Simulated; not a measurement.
Bk LXXIX, 19 electrons, occupied as [Ar] 3d1. Method: scalar-relativistic Kohn-Sham, SCAN, spin-polarised, spherical densities, finite nucleus; open shells are filled with parallel spins first (spin-orbit coupling, left out, can overturn this in heavy ions); meta-GGA in the generalised Kohn-Sham scheme; Fermi nuclear charge, rms radius 5.82 fm (estimated from 0.836 A^(1/3) + 0.57 fm); computed with a radial shooting solver on a logarithmic mesh with Libxc functionals.

Normalised radial functions P(r) = r R(r), r in bohr:

r	2p down
0.00116	0.0615
0.001308	0.0743
0.001463	0.0886
0.00165	0.1070
0.001845	0.1275
0.002081	0.1538
0.002327	0.1830
0.002624	0.2204
0.002935	0.2620
0.003309	0.3148
0.003701	0.3732
0.004173	0.4471
0.004668	0.5283
0.005263	0.6303
0.005886	0.7413
0.006637	0.8792
0.007423	1.0275
0.00837	1.2092
0.009362	1.4015
0.01056	1.6324
0.01181	1.8712
0.01331	2.1509
0.01489	2.4313
0.01679	2.7467
0.01878	3.0482
0.02117	3.3683
0.02368	3.6523
0.0267	3.9243
0.02986	4.1311
0.03367	4.2832
0.03766	4.3435
0.04246	4.3052
0.0475	4.1647
0.05355	3.9004
0.0599	3.5559
0.06753	3.1015
0.07554	2.6247
0.08517	2.0936
0.09526	1.6145
0.1074	1.1515
0.1201	0.7912
0.1355	0.4911
0.1515	0.2911
0.1708	0.1514
0.1911	0.0746
0.2154	0.0311
0.241	0.0121
0.2717	0.0038
0.3039	0.0011
0.3426	0.0002
0.3832	0.0000
0.4321	0.0000
0.4833	0.0000
0.5449	0.0000
0.6095	0.0000
0.6872	0.0000
0.7686	0.0000

2p down: eigenvalue -27312 eV, 0 radial nodes, <r> = 0.0495 bohr, 90 % of the charge inside 0.0810 bohr.

Empty levels of this run are not shown, since the potential may be unsettled where no density lies.

The run behind this took 0.14 s on one thread (processor not recorded).
